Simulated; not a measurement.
C₂H₃ClSi, SMILES `[SiH3]C#CCl`. The species carries charge 0 and has multiplicity 1.

```xyz
7

Si   -0.576   -0.073    0.987
C     0.339    0.042   -0.579
C     0.947    0.120   -1.622
Cl    1.762    0.226   -3.021
H    -1.408   -1.302    0.983
H     0.385   -0.129    2.116
H    -1.449    1.117    1.136
```

List the harmonic frequencies (cm⁻¹, unscaled) at PBE0-D4/def2-TZVP. (An estimate is asked.)

The calculation gave: 129, 129, 389, 389, 443, 678, 678, 922, 942, 942, 959, 2239, 2243, 2244, 2268.

Is this a minimum?

Yes, all 15 modes are real.

Give the ideal-gas thermochemistry at 298.15 K and 1 bar (rigid rotor, harmonic oscillator; point group C3v, symmetry number 3).

Zero-point energy 93.3 kJ/mol; H(298) − E = 110.3 kJ/mol; entropy 302.6 J/(mol·K), of which translation 165.1, rotation 96.1, vibration 41.4; G(298) − E = 20.1 kJ/mol.

And at 400, 500, 600, 800 and 1000 K?


```tsv
T (K)	H − E (kJ/mol)	S (J/mol/K)	G − E (kJ/mol)
400	119.4	328.7	-12.1
500	129.4	351.1	-46.1
600	140.3	370.9	-82.3
800	164.1	405.1	-160.0
1000	189.9	433.9	-243.9
```

Rotational constants (cm⁻¹)?

2.846, 0.04458, 0.04458.

Wall times of runs on this molecule (7 atoms): PBE0-D4/def2-TZVP relaxation, 39 s; PBE0-D4/def2-TZVP vibrational analysis, 77 s. They ran on 4 threads (processor not recorded). The program was a development build.
